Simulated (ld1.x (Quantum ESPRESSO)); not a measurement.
californium: one change to a TM potential, before and after

Cf (Z = 98), norm-conserving Troullier–Martins (Kleinman–Bylander form), made with ld1.x (Quantum ESPRESSO) 7.5 (PW91, scalar-relativistic). Core [Xe] 4f14 5d10, reference 5f9 6s2 6p6 6d0 7s0 7p0 (charge +3). Waves: 6s (bound): rc 2.05 bohr; 6p (bound): rc 2.00 bohr; 5f (bound): rc 1.25 bohr; 6d (bound, empty): rc 2.85 bohr. Local part: the d channel. Core correction: none.

Change: local potential the s channel.

Cutoffs: the cutoffs (Ry, on a coarse ladder) from which the occupation-weighted sum of valence levels, in a spherical-Bessel basis at the reference potential, stays within 10 and 1 mRy of its value at 400 Ry; they do not see the model core or the augmentation charge, which bear on the density cutoff. Errors are all-electron minus pseudo energies relative to the spin-unpolarised reference configuration.

Q: What does the change do?

A: The potential gets neither clearly harder nor softer (160 Ry and 200 Ry → 160 Ry and 200 Ry); of the 7 tests that both files solve, the error grows in 4 and shrinks in 2 by more than 15 % and 0.3 meV (median size 209.3 → 137.6 meV); neither file shows a bound ghost at the reference potential, the only one tested.

```csv
quantity,base,changed
"cutoff, loose",160 Ry,160 Ry
"cutoff, tight",200 Ry,200 Ry
bound ghosts,none,none
"error for 5f10 6s2 6p6 6d0 7s2 7p0, meV [ΔE -44.58 eV]",+1579,+2243
"error for 5f10 6s2 6p6 6d0 7s1 7p0, meV [ΔE -37.95 eV]",+1041,+1516
"error for 5f10 6s2 6p6 6d0 7s0 7p0, meV [ΔE -25.57 eV]",-82,+20
"error for 5f8 6s2 6p6 6d0 7s0 7p0, meV [ΔE 40.90 eV]",+25,+138
"error for 5f11 6s2 6p6 6d0 7s0 7p0, meV [ΔE -37.62 eV]",-209,+124
"error for 5f10 6s2 6p6 6d1 7s0 7p0, meV [ΔE -35.00 eV]",-48,+51
"error for 5f10 6s1 6p6 6d0 7s2 7p0, meV [ΔE 17.36 eV]",+3020,+3918
s: phases at 3.11 bohr within 0.05 rad from the reference energy up to (Ry; the scan ends near 5),-2.8,-3.0
p: phases at 3.11 bohr within 0.05 rad from the reference energy up to (Ry; the scan ends near 5),-1.4,-1.5
d: phases at 3.11 bohr within 0.05 rad from the reference energy up to (Ry; the scan ends near 5),0.5,0.4
f: phases at 3.11 bohr within 0.05 rad from the reference energy up to (Ry; the scan ends near 5),-0.6,-0.6
```

Base: These tests converged, but a pseudo level misses the all-electron one widely, so the file describes the atom poorly there or has found another state: 5f10 6s2 6p6 6d0 7s2 7p0: 5f by 1.3 eV (a node warning on the way); 5f8 6s2 6p6 6d0 7s0 7p0: empty 7s by 4.2 eV (a node warning on the way). Changed file: These tests converged, but a pseudo level misses the all-electron one widely, so the file describes the atom poorly there or has found another state: 5f10 6s2 6p6 6d0 7s2 7p0: 5f by 1.4 eV; 5f8 6s2 6p6 6d0 7s0 7p0: empty 7s by 4.8 eV (a node warning on the way).

Timing: of two timed runs behind this, the shorter took 4.4 s of wall time and the longer 7.5 s, on one thread (processor not recorded).
